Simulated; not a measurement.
Gas-phase electronic energies from the program, PBE0-D4/def2-TZVP geometries. CCSD(T)/CBS is the MP2 limit (def2-TZVPP, def2-QZVPP) plus CCSD(T) − MP2 in def2-TZVPP, frozen cores. Functionals use def2-TZVPP. Elements past krypton have def2 core potentials. For I, Zr outer-core shells are correlated without core-valence functions, which leaves a few kJ/mol of doubt a bond. One conformer a species, not always the lowest.

Consider the formal exchange of groups at a Zr–F bond: `[OH][Zr]([OH])([F])[F]` + `CC(F)(Cl)I` → `[OH][Zr]([OH])([F])[I]` + `CC(F)(F)Cl`.

`[OH][Zr]([OH])([F])[F]`:

```xyz
7

O     0.179    0.097   -1.675
Zr    0.359   -0.252    0.194
O    -1.067    0.527    1.196
F     0.361   -2.144    0.477
F     2.021    0.469    0.807
H    -0.028    0.342   -2.572
H    -1.826    0.961    1.573
```

`CC(F)(Cl)I`:

```xyz
8

C    -0.418   -0.082   -0.738
C     0.393    0.154    0.504
F     1.670    0.438    0.176
Cl   -0.246    1.516    1.436
I     0.428   -1.625    1.747
H     0.013   -0.911   -1.299
H    -1.449   -0.315   -0.479
H    -0.393    0.825   -1.347
```

`[OH][Zr]([OH])([F])[I]`:

Cartesian coordinates in Å:
```
O -1.286 1.032 -0.411
Zr -0.071 -0.191 0.382
O 1.652 -0.047 -0.399
F 0.067 0.207 2.237
I -1.010 -2.749 0.032
H -1.793 1.651 -0.928
H 2.441 0.096 -0.913
```

`CC(F)(F)Cl`:

```xyz
8

C     0.669   -0.278   -0.383
C    -0.560    0.289    0.261
F    -0.363    1.563    0.636
F    -1.595    0.290   -0.594
Cl   -1.043   -0.637    1.704
H     1.498   -0.254    0.323
H     0.911    0.331   -1.255
H     0.482   -1.304   -0.692
```

```
                 species  RPA@PBE/def2-TZVPP energy (Eh)
`[OH][Zr]([OH])([F])[F]`                      -398.67270
            `CC(F)(Cl)I`                      -934.94570
`[OH][Zr]([OH])([F])[I]`                      -596.08346
            `CC(F)(F)Cl`                      -737.53548
```

Q: Work out ΔE.

A: ΔE = (-596.08346) + (-737.53548) − (-398.67270) − (-934.94570) = -0.00054 Eh = -1.4 kJ/mol. CCSD(T)/CBS gives +5.9 kJ/mol.

Q: What do rigid-rotor, harmonic-oscillator terms from PBE0-D4/def2-TZVP frequencies (298.15 K, 1 bar) make of the CCSD(T)/CBS value? (An estimate is asked.)

A: the program gave: ΔZPE = +4.1 kJ/mol, ΔH = +9.4 kJ/mol, ΔS = 5 J/(mol·K), ΔG = +8.0 kJ/mol.

Largest T1 diagnostic among the species: 0.017.

Leaving LDA and LC-ωPBE aside and taking each functional with its dispersion term where it has one, the values, not all of them listed here, spread over 34.7 kJ/mol, from r2SCAN0-D4 to BLYP-D4. LDA lies −10.1 kJ/mol from PBE without D4. The D4 term adds +5.2 kJ/mol with B3LYP and +2.3 kJ/mol with PBE0; it sums over pairs of atoms, weighted by their polarisabilities, and B3LYP, whose exchange is more repulsive, gets the larger term. From BLYP to BHLYP (50 % exact exchange), in def2-TZVPP and without D4, ΔE moves by −27.3 kJ/mol.

B3LYP here is the variant with VWN-RPA as its local correlation; programs differ in this.

Wall-clock times of runs on species here (7 to 8 atoms): BLYP-D4/def2-TZVPP single point (4 runs), 1.4 to 2.5 s each; LC-wPBE/def2-TZVPP single point (2 runs), 1.9 to 2 s each; r2SCAN0-D4/def2-TZVPP single point (4 runs), 3 to 6 s each; MP2/def2-QZVPP single point (4 runs), 10 to 21 s each; PBE0-D4/def2-TZVP vibrational analysis (4 runs), 71 s to 2.4 min each; CCSD(T)/def2-TZVPP single point (4 runs), 50 s to 5.2 min each. They ran on 4 threads of Arm Neoverse V1 or Intel Xeon Platinum 8175M (where recorded). Some hosts were shared, and the program was a development build.
